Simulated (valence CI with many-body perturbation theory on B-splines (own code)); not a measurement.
**Th⁸⁴⁺: E2, M1, M2 decay**

Level of theory: valence CI with perturbative core correlation (CI+MBPT): four valence electrons over a frozen Dirac-Fock core [He], a basis of 11 s, 11 p, 9 d, 7 f, 5 g, 2 h, 1 i functions for each j, with the one-electron correlation potential Σ1 (screened to all orders), the two-electron term Σ2, the three-electron term Σ3, Breit, model QED; selected single and double excitations, second order for the rest (own B-spline code, finite nucleus).

No measured spectrum was set against this ion. As an estimate, large intervals hold to a few tenths of a per cent, small ones and those within an open d or f shell to about a per cent. Among the levels kept, up to 310 cm⁻¹ of a level comes from second order outside the variational space, and about a tenth of that is noise between levels of different J, which matters for small intervals.

Lines 1 to 50 of 59 in falling wavelength, among levels below 22121 eV, chosen from the decays that carry over 1 % of a level's rate. Wavelengths and rates use the calculated energies. Electric multipoles are in the length gauge, E1 and E2 with the static RPA response of the core. S is in atomic units (e²a₀⁴ for E2 and M2, e²a₀⁶ for E3), for M1 in squared Bohr magnetons. Weak lines are less certain than strong ones. Lines between different terms over intervals too small for the method are left out, as are lines whose strength nearly cancels. The highest levels of a list are the least certain.

Levels are named by their leading jj configuration (3d3/2^4 stands for four electrons in 3d with j = 3/2), which in mixed levels can hold well under half, so a name can repeat and another be missing. Letters in brackets count levels of one name in rising energy.

| λ vac (Å) | Upper | Lower | Type | A (s⁻¹) | S (a.u.) |
| --- | --- | --- | --- | --- | --- |
| 3.496 | (2s 2p1/2 2p3/2^2) J=2 [a] | (2s 2p1/2^2 2p3/2) J=2 | M1 | 3.01e+11 | 2.38e+00 |
| 3.464 | (2s^2 2p1/2 2p3/2) J=1 | (2s^2 2p1/2^2) J=0 | M1 | 2.66e+11 | 1.23e+00 |
| 3.447 | (2s^2 2p1/2 2p3/2) J=2 | (2s^2 2p1/2^2) J=0 | E2 | 3.37e+09 | 7.32e-06 |
| 3.421 | (2s^2 2p3/2^2) J=2 | (2s^2 2p1/2 2p3/2) J=2 | M1 | 2.06e+11 | 1.52e+00 |
| 3.405 | (2s^2 2p3/2^2) J=2 | (2s^2 2p1/2 2p3/2) J=1 | M1 | 2.04e+11 | 1.49e+00 |
| 3.402 | (2s^2 2p3/2 3d5/2) J=4 | (2s^2 2p1/2 3d5/2) J=3 | M1 | 1.87e+11 | 2.46e+00 |
| 3.362 | (2s^2 2p3/2 3p1/2) J=2 | (2s^2 2p1/2 3p1/2) J=1 | M1 | 2.09e+11 | 1.47e+00 |
| 3.327 | (2s^2 2p3/2^2) J=0 | (2s^2 2p1/2 2p3/2) J=1 | M1 | 4.31e+11 | 5.89e-01 |
| 3.097 | (2s 2p1/2^2 2p3/2) J=2 | (2s^2 2p1/2^2) J=0 | M2 | 6.21e+08 | 7.90e-07 |
| 0.9414 | (2s 2p1/2^2 3p1/2) J=0 | (2s 2p1/2^2 2p3/2) J=1 | M1 | 4.70e+11 | 1.45e-02 |
| 0.9348 | (2s^2 2p3/2 3p1/2) J=2 | (2s^2 2p3/2^2) J=0 | E2 | 1.81e+12 | 5.78e-06 |
| 0.9334 | (2s^2 2p1/2 3p1/2) J=1 | (2s^2 2p1/2 2p3/2) J=2 | E2 | 4.71e+12 | 8.93e-06 |
| 0.9334 | (2s^2 2p1/2 3p1/2) J=1 | (2s^2 2p1/2 2p3/2) J=2 | M1 | 3.99e+11 | 3.61e-02 |
| 0.9332 | (2s 2p1/2^2 3p1/2) J=0 | (2s 2p1/2^2 2p3/2) J=2 | E2 | 9.37e+12 | 5.92e-06 |
| 0.9322 | (2s^2 2p1/2 3p1/2) J=1 | (2s^2 2p1/2 2p3/2) J=1 | E2 | 4.71e+12 | 8.88e-06 |
| 0.9290 | (2s^2 2p3/2 3p1/2) J=1 | (2s^2 2p3/2^2) J=2 | E2 | 4.75e+12 | 8.79e-06 |
| 0.9290 | (2s^2 2p3/2 3p1/2) J=1 | (2s^2 2p3/2^2) J=2 | M1 | 3.97e+11 | 3.54e-02 |
| 0.9289 | (2s^2 2p3/2 3p1/2) J=2 | (2s^2 2p3/2^2) J=2 | E2 | 6.59e+12 | 2.03e-05 |
| 0.9289 | (2s^2 2p3/2 3p1/2) J=2 | (2s^2 2p3/2^2) J=2 | M1 | 2.39e+11 | 3.55e-02 |
| 0.9284 | (2s^2 2p1/2 3p1/2) J=0 | (2s^2 2p1/2 2p3/2) J=2 | E2 | 9.35e+12 | 5.76e-06 |
| 0.9273 | (2s^2 2p1/2 3p1/2) J=0 | (2s^2 2p1/2 2p3/2) J=1 | M1 | 4.63e+11 | 1.37e-02 |
| 0.8727 | (2s 2p1/2 2p3/2 3p3/2) J=4 | (2s 2p1/2 2p3/2^2) J=2 [b] | E2 | 3.66e+11 | 1.49e-06 |
| 0.8649 | (2s 2p1/2 2p3/2 3p3/2) J=4 | (2s 2p1/2 2p3/2^2) J=3 | E2 | 2.86e+12 | 1.11e-05 |
| 0.8644 | (2s^2 2p3/2 3p3/2) J=2 | (2s^2 2p3/2^2) J=0 | E2 | 1.96e+12 | 4.23e-06 |
| 0.8644 | (2s 2p1/2 2p3/2 3p3/2) J=0 [b] | (2s 2p1/2 2p3/2^2) J=2 [b] | E2 | 5.53e+12 | 2.38e-06 |
| 0.8643 | (2s 2p1/2 2p3/2 3p3/2) J=3 [a] | (2s 2p1/2 2p3/2^2) J=2 [a] | E2 | 3.13e+12 | 9.44e-06 |
| 0.8635 | (2s 2p1/2 2p3/2 3p3/2) J=1 [d] | (2s 2p1/2 2p3/2^2) J=2 [b] | E2 | 3.08e+12 | 3.95e-06 |
| 0.8631 | (2s 2p1/2 2p3/2 3p3/2) J=1 [d] | (2s 2p1/2 2p3/2^2) J=1 [a] | E2 | 2.82e+12 | 3.62e-06 |
| 0.8627 | (2s^2 2p1/2 3p3/2) J=2 | (2s^2 2p1/2 2p3/2) J=2 | E2 | 3.39e+12 | 7.23e-06 |
| 0.8626 | (2s^2 2p1/2 3p3/2) J=1 | (2s^2 2p1/2 2p3/2) J=2 | E2 | 2.44e+12 | 3.12e-06 |
| 0.8624 | (2s^2 2p3/2 3d5/2) J=4 | (2s 2p1/2 2p3/2^2) J=3 | E2 | 3.11e+11 | 1.19e-06 |
| 0.8621 | (2s 2p1/2 2p3/2 3p3/2) J=4 | (2s 2p1/2 2p3/2^2) J=2 [a] | E2 | 1.83e+11 | 7.02e-07 |
| 0.8617 | (2s^2 2p3/2 3p3/2) J=3 | (2s^2 2p3/2^2) J=2 | E2 | 3.88e+12 | 1.15e-05 |
| 0.8617 | (2s^2 2p3/2 3p3/2) J=1 | (2s^2 2p3/2^2) J=2 | E2 | 3.89e+12 | 4.95e-06 |
| 0.8617 | (2s^2 2p1/2 3p3/2) J=2 | (2s^2 2p1/2 2p3/2) J=1 | E2 | 1.47e+12 | 3.12e-06 |
| 0.8616 | (2s^2 2p1/2 3p3/2) J=1 | (2s^2 2p1/2 2p3/2) J=1 | E2 | 2.45e+12 | 3.11e-06 |
| 0.8571 | (2s^2 2p3/2 3p3/2) J=0 | (2s^2 2p3/2^2) J=2 | E2 | 9.88e+12 | 4.08e-06 |
| 0.8540 | (2s 2p1/2 2p3/2 3p3/2) J=0 [b] | (2s 2p1/2 2p3/2^2) J=2 [a] | E2 | 1.35e+12 | 5.46e-07 |
| 0.8405 | (2s^2 2p3/2 3d5/2) J=4 | (2s^2 2p3/2^2) J=2 | M2 | 3.62e+11 | 1.22e-06 |
| 0.6930 | (2s 2p1/2 2p3/2 3p3/2) J=3 [a] | (2s 2p1/2^2 2p3/2) J=2 | E2 | 1.40e+12 | 1.40e-06 |
| 0.6916 | (2s 2p1/2 2p3/2 3p3/2) J=4 | (2s 2p1/2^2 2p3/2) J=2 | E2 | 3.82e+12 | 4.85e-06 |
| 0.6902 | (2s 2p1/2 2p3/2 3p3/2) J=1 [d] | (2s 2p1/2^2 2p3/2) J=1 | E2 | 3.39e+12 | 1.42e-06 |
| 0.6900 | (2s^2 2p1/2 3p3/2) J=2 | (2s^2 2p1/2^2) J=0 | E2 | 4.97e+12 | 3.47e-06 |
| 0.6900 | (2s^2 2p3/2 3d5/2) J=4 | (2s 2p1/2^2 2p3/2) J=2 | E2 | 1.61e+12 | 2.02e-06 |
| 0.6900 | (2s^2 2p1/2 3p3/2) J=1 | (2s^2 2p1/2^2) J=0 | M1 | 2.91e+11 | 1.06e-02 |
| 0.6883 | (2s^2 2p3/2 3p3/2) J=3 | (2s^2 2p1/2 2p3/2) J=2 | E2 | 2.53e+12 | 2.44e-06 |
| 0.6883 | (2s^2 2p3/2 3p3/2) J=1 | (2s^2 2p1/2 2p3/2) J=2 | E2 | 5.47e+12 | 2.26e-06 |
| 0.6877 | (2s^2 2p3/2 3p3/2) J=3 | (2s^2 2p1/2 2p3/2) J=1 | E2 | 3.75e+12 | 3.61e-06 |
| 0.6876 | (2s^2 2p3/2 3p3/2) J=1 | (2s^2 2p1/2 2p3/2) J=1 | E2 | 6.25e+11 | 2.58e-07 |
| 0.6868 | (2s^2 2p3/2 3p3/2) J=2 | (2s^2 2p1/2 2p3/2) J=2 | E2 | 4.34e+12 | 2.96e-06 |

The run behind this needed 2.7 min on one thread of AMD EPYC 9R45 (Zen 5). The host was shared with other jobs.
